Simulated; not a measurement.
Reactions of `B[SiH](F)C=C`.

Isolated molecules relaxed with PBE0-D4/def2-TZVP; ΔE leaves out vibrations. CCSD(T)/CBS adds triple-zeta CCSD(T) − MP2 to the extrapolated MP2 energy (def2 sets, frozen cores). This one scheme is used for every species. DFT in def2-TZVPP. B3LYP here is the variant with VWN-RPA as its local correlation; programs differ in this. Elements past krypton have def2 core potentials. For Br, Ge, I, In, Sn outer-core shells are correlated without core-valence functions, which leaves a few kJ/mol of doubt a bond. Scalar relativity is left out up to krypton. One conformer a species, not always the lowest. Close contacts that the SMILES don't draw, and that count in the energies: S···B 2.09 Å in `B[SiH](F)[S][InH2]`; I···B 2.62 Å in `B[SiH](F)I`; F···B 1.87 Å in `B[SiH2]C(B)F`.

| reaction | CCSD(T)/CBS(def2) (kcal/mol) |
| --- | --- |
| `B[SiH](F)C=C` + `[SH][InH2]` → `B[SiH](F)[S][InH2]` + `C=C` | -26.5 |
| `B[SiH](F)C=C` + `CN[SiH2]Cl` → `C=C[SiH](F)N[SiH2]Cl` + `BC` | -46.2 |
| `B[SiH](F)C=C` + HI → `B[SiH](F)I` + `C=C` | -23.5 |
| `B[SiH](F)C=C` + `COB(C)Br` → `C=C[SiH](F)Br` + `BB(C)OC` | ? |
| `B[SiH](F)C=C` + `ClB[CH2][SnH3]` → `B[SiH](F)BCl` + `C=C[CH2][SnH3]` | 22.0 |
| `B[SiH](F)C=C` + `BC(F)[SiH2]F` → `B[SiH2]C(B)F` + `C=C[SiH](F)F` | -7.7 |
| `B[SiH](F)C=C` + `C1=CC1` → `C=CC1=CC1` + `B[SiH2]F` | 0.2 |
| `B[SiH](F)C=C` + H–F → `B[SiH](F)F` + `C=C` | -32.8 |
| `B[SiH](F)C=C` + `CN([SiH2]F)[SiH2]Cl` → `BN(C)[SiH2]Cl` + `C=C[SiH](F)[SiH2]F` | ? |
| `B[SiH](F)C=C` + GeH₄ → `C=[CH][GeH3]` + `B[SiH2]F` | ? |

(1) Fill in the missing values. (An estimate is asked.)

Largest T1 diagnostic: 0.015, for `B[SiH](F)[S][InH2]`.

## Answers

(1) Computed: `B[SiH](F)C=C` + `COB(C)Br` → `C=C[SiH](F)Br` + `BB(C)OC`: -2.6 kcal/mol; `B[SiH](F)C=C` + `CN([SiH2]F)[SiH2]Cl` → `BN(C)[SiH2]Cl` + `C=C[SiH](F)[SiH2]F`: -17.1 kcal/mol; `B[SiH](F)C=C` + GeH₄ → `C=[CH][GeH3]` + `B[SiH2]F`: +4.5 kcal/mol.

Wall times of runs on species here (2 to 14 atoms): PBE0-D4/def2-TZVPP single point (28 runs), 0.15 to 7 s each on 2 to 4 threads, plus one NVIDIA H100 GPU for 3 of the runs; PBE0-D4/def2-TZVP vibrational analysis (21 runs), 1.2 s to 13 min each on 2 to 4 threads, plus one NVIDIA H100 GPU for one of the runs. They ran on various AMD EPYC, Arm Neoverse and Intel Xeon processors (where recorded). Some hosts and some GPUs were shared with other jobs. The program was a development build.
